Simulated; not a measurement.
The numbers below are computed, except where a source is named.
Charge is removed step by step from the 6d (averaged over the sub-levels emptied) level of neutral roentgenium, starting from [Rn] 5f14 6d10 7s1. Code: a radial shooting solver on a logarithmic mesh with Libxc functionals. Model: Dirac Kohn-Sham, PBE, spin-unpolarised, spherical densities, finite nucleus; Fermi nuclear charge, rms radius 6.05 fm (estimated from 0.836 A^(1/3) + 0.57 fm).

removed (e),E - E(0) (eV),eigenvalue (eV),E minus straight line (eV)
0,0.000,-6.535,0.000
0.125,0.887,-7.668,-0.522
0.25,1.918,-8.827,-0.901
0.375,3.095,-10.011,-1.134
0.5,4.422,-11.218,-1.217
0.625,5.901,-12.448,-1.148
0.75,7.535,-13.698,-0.924
0.875,9.326,-14.969,-0.542
1,11.278,-16.260,0.000

Removing the whole electron costs 11.278 eV by Delta-SCF, against 6.535 eV from minus the eigenvalue at the starting occupation. Slater's transition state (half an electron removed) gives 11.218 eV. Integrating minus the eigenvalue over the occupation (Janak's theorem) gives 11.278 eV. The mean slope of the eigenvalue, de/dn, is 9.72 eV per electron.

Cost: 9 timed runs behind this took 0.16 to 0.18 s of wall time each (median 0.17 s), on one thread (processor not recorded).
